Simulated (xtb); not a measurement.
The xtb input:
```
$ xtb mol.xyz --gfn 1 --etemp 1000 --json

# file mol.xyz
3

F     -1.22261386    -0.51635383    -0.00299560
S     -0.00426607     0.57046599    -0.00656447
F      1.23019799    -0.49780793     0.01466578
```

What does this run give for the total energy (a free energy at this electronic temperature), partial charges in atom order, dipole moment, HOMO-LUMO gap?


The total energy (a free energy at this electronic temperature) comes out as -13.903941 Ha. The partial charges in atom order is F1 -0.15, S2 0.30, F3 -0.15, the dipole moment comes out as 1.84 D and the HOMO-LUMO gap is 3.33 eV.
